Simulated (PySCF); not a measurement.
Several orderings of computed values.

All species are isolated and taken at one optimised geometry, non-relativistic unless stated. Electronic properties by PySCF.

The conformers computed, where there is a choice (atom-mapped SMILES and torsion angles):
- `[NH2:1][CH2:2][C:3]([F:4])([F:5])[F:6]`: N1–C2–C3–F4 60°, H–N1–C2–C3 178°, H–N1–C2–C3 -61°
- `[CH3:1]/[N:2]=[CH:3]/[C:4]#[C:5][Si@@H:6]([CH3:7])[PH2:8]`: H–P8–Si6–C5 48°, H–P8–Si6–C5 -44°
- `[CH2:1]=[CH:2][PH:3][C:4]([CH3:5])=[O:6]`: C1–C2–P3–C4 -110°, C2–P3–C4–C5 -55°
- `[N:1]#[C:2][CH2:3][C@@H:4]1[CH2:5][C@@H:6]1[SiH2:7][PH2:8]`: C2–C3–C4–C5 -90°, C5–C6–Si7–P8 -127°, H–P8–Si7–C6 -69°, H–P8–Si7–C6 -162°
- `[CH3:1][P:2]([NH2:3])[c:4]1[cH:5][cH:6][o:7][cH:8]1`: C1–P2–C4–C5 -69°, H–N3–P2–C1 -71°, H–N3–P2–C1 171°
- `[CH2:1]=[CH:2][C@@H:3]([C:4]#[N:5])[Si@H:6]([CH3:7])[PH2:8]`: C1–C2–C3–C4 145°, C2–C3–Si6–C7 180°, H–P8–Si6–C3 -176°, H–P8–Si6–C3 -83°
- `[CH3:1][C:2](=[O:3])[c:4]1[cH:5][cH:6][p:7][cH:8][n:9]1`: C1–C2–C4–C5 180°
- `[CH3:1][C@@:2]1([C:3]#[N:4])[CH2:5][C@H:6]1[SiH2:7][PH2:8]`: C5–C6–Si7–P8 128°, H–P8–Si7–C6 154°, H–P8–Si7–C6 61°
- `[CH:1]#[C:2][Si@@:3]([NH2:4])([PH2:5])[C:6](=[CH2:7])[CH3:8]`: C2–Si3–C6–C7 140°, H–N4–Si3–C2 81°, H–N4–Si3–C2 -59°, H–P5–Si3–C2 136°, H–P5–Si3–C2 43°
- `[CH3:1][C:2](=[O:3])[c:4]1[cH:5][n:6][cH:7][p:8][cH:9]1`: C1–C2–C4–C5 3°
- `[N:1]#[C:2][CH2:3][C@@H:4]1[CH2:5][C@H:6]1[SiH2:7][PH2:8]`: C2–C3–C4–C5 34°, C5–C6–Si7–P8 -166°, H–P8–Si7–C6 169°, H–P8–Si7–C6 76°

The conformers of `N#C[C@@H]1CC[Si@@H](P)C1` aren't listed.

Problem. Rank by smallest rotational constant, highest first (GFN2-xTB).
A. `N#CC[C@@H]1C[C@@H]1[SiH2]P`
B. `NCC(F)(F)F`
C. `C=CPC(C)=O`
D. `C/N=C/C#C[Si@@H](C)P`

Solution. B (2.775 GHz), C (1.668 GHz), A (0.630 GHz), D (0.424 GHz).

Problem. Give the two extremes of that set in cm⁻¹.

Solution. `C/N=C/C#C[Si@@H](C)P`: 0.0141 cm⁻¹; `NCC(F)(F)F`: 0.0926 cm⁻¹.

Problem. Rank by dipole moment, highest first (wB97X-D/def2-SVPD at GFN2-xTB geometries).
A. `CP(N)C1=COC=C1`
B. `C=CPC(C)=O`
C. `C[C@@]1(C#N)C[C@H]1[SiH2]P`
D. `CC(=O)c1ccpcn1`
E. `C/N=C/C#C[Si@@H](C)P`
F. `C=C[C@@H](C#N)[Si@H](C)P`
G. `N#CC[C@@H]1C[C@@H]1[SiH2]P`

Solution. G (4.61 D), C (4.10 D), F (3.72 D), B (2.96 D), D (1.87 D), E (1.53 D), A (1.16 D).

Problem. By how much do the two ends of that ranking differ?

Solution. By 3.45 D, between `N#CC[C@@H]1C[C@@H]1[SiH2]P` and `CP(N)c1ccoc1`.

Problem. Rank by lowest triplet excitation (Tamm–Dancoff), lowest first (TDA wB97X-D/def2-SVPD at GFN2-xTB geometries).
A. `C/N=C/C#C[Si@@H](C)P`
B. `CC(=O)c1ccpcn1`
C. `C=CPC(C)=O`
D. `N#CC[C@H]1[C@H](C1)[SiH2]P`

Solution. B (2.94 eV), C (3.40 eV), A (3.60 eV), D (5.89 eV).

Problem. Rank by lowest singlet excitation, highest first (TDDFT wB97X-D/def2-SVPD at GFN2-xTB geometries).
A. `CC(=O)c1cncpc1`
B. `CP(N)c1ccoc1`
C. `C([Si@H](P)C)#C/C=N/C`
D. `CC(=O)C1=NC=PC=C1`
E. `C([Si@@](C(=C)C)(N)P)#C`

Solution. E (6.05 eV), B (5.38 eV), C (4.44 eV), A (3.70 eV), D (3.30 eV).

Problem. Give the two extremes of that set as wavelengths.

Solution. `CC(=O)c1ccpcn1`: 375 nm; `C#C[Si@@](N)(P)C(=C)C`: 205 nm.

Problem. Rank by static isotropic polarisability, lowest first (wB97X-D/def2-SVPD at GFN2-xTB geometries).
A. `C=C[C@@H](C#N)[Si@H](C)P`
B. `C#C[Si@@](N)(P)C(=C)C`
C. `C/N=C/C#C[Si@@H](C)P`
D. `C1C[C@H](C[Si@@H]1P)C#N`
E. `N#CC[C@@H]1C[C@@H]1[SiH2]P`
F. `CC(=O)c1cncpc1`
G. `C(c1ccpcn1)(C)=O`
H. `C=CPC(C)=O`

Solution. H (78.5 au), F (102.4 au), G (104.2 au), D (109.9 au), E (112.1 au), A (115.3 au), B (118.2 au), C (131.3 au).

Problem. Rank by HOMO–LUMO gap, lowest first (wB97X-D/def2-SVPD at GFN2-xTB geometries).
A. `p1cc(cnc1)C(C)=O`
B. `N#CC[C@@H]1C[C@H]1[SiH2]P`
C. `P[Si@@](C(C)=C)(C#C)N`
D. `CC(=O)C1=NC=PC=C1`
E. `C/N=C/C#C[Si@@H](C)P`
F. `N#CC[C@@H]1C[C@@H]1[SiH2]P`
G. `c1occ(P(N)C)c1`

Solution. D (8.05 eV), A (8.50 eV), E (9.07 eV), G (9.72 eV), C (10.05 eV), B (11.06 eV), F (11.20 eV).

Problem. Give the two extremes of that set in kcal/mol.

Solution. `CC(=O)c1ccpcn1`: 186 kcal/mol; `N#CC[C@@H]1C[C@@H]1[SiH2]P`: 258 kcal/mol.

Cost: 12 timed runs behind this (inputs of 10 to 18 atoms) took 17 s to 4.9 min of wall time each (median 1.7 min), on one thread of various Arm Neoverse and Intel Xeon processors (where recorded). Some hosts were shared with other jobs, which can slow a run.
